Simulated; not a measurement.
Cf+, configuration [Xe] 4f14 5d10 5f10 6s1 6p6 7s1 6f1 (not the ground configuration). All-electron calculation, scalar-relativistic Kohn-Sham, AM05, spin-polarised, spherical densities, finite nucleus; open shells are filled with parallel spins first (spin-orbit coupling, left out, can overturn this in heavy ions); Fermi nuclear charge, rms radius 5.84 fm (estimated from 0.836 A^(1/3) + 0.57 fm). Program: a radial shooting solver on a logarithmic mesh with Libxc functionals.

Local quantities along the radius. ELF = 1/(1 + alpha^2) is the electron localisation function; alpha = (tau - tau_W)/tau_unif compares the Pauli kinetic energy density with that of the uniform gas (summed over spins); 4 pi r^2 rho is in e/bohr. tau is taken from the large components.

r (bohr)	ELF	alpha	4 pi r^2 rho
0.0005125	1.000	0.01501	13.20
0.0007229	1.000	0.01714	20.65
0.00102	1.000	0.02031	31.64
0.001438	0.999	0.02524	47.22
0.002029	0.999	0.03340	67.98
0.002862	0.998	0.04807	93.11
0.004037	0.994	0.07730	119.1
0.005649	0.981	0.1409	138.6
0.007968	0.915	0.3053	144.4
0.01124	0.654	0.7275	134.7
0.01586	0.355	1.349	125.9
0.02236	0.435	1.140	145.0
0.03155	0.707	0.6445	185.8
0.0445	0.692	0.6664	190.8
0.06277	0.376	1.290	157.8
0.08854	0.527	0.9472	175.6
0.1249	0.685	0.6789	181.9
0.1762	0.325	1.441	124.4
0.2485	0.631	0.7644	140.1
0.3477	0.620	0.7824	104.1
0.4905	0.311	1.490	51.00
0.6919	0.648	0.7378	45.37
0.976	0.450	1.105	25.68
1.377	0.464	1.074	13.26
1.942	0.397	1.233	5.231
2.739	0.163	2.269	1.306
3.864	0.137	2.515	0.3731
5.451	0.014	8.350	0.1591
7.689	0.023	6.550	0.1514
10.85	0.013	8.735	0.06783
15.3	0.001	30.90	0.007223
21.58	0.000	351.6	0.0001334

On this mesh the ELF has minima near r = 0.019, 0.074, 0.18, 0.49, 1.2 bohr, which separate the shells, and maxima near 0.038 (0.75), 0.12 (0.68), 0.29 (0.71), 0.69 (0.65), 1.6 (0.48), 3.2 (0.17).

Cost: the calculation behind this took 0.37 s of wall time on one thread of Arm Neoverse V2. The host was shared with other jobs.
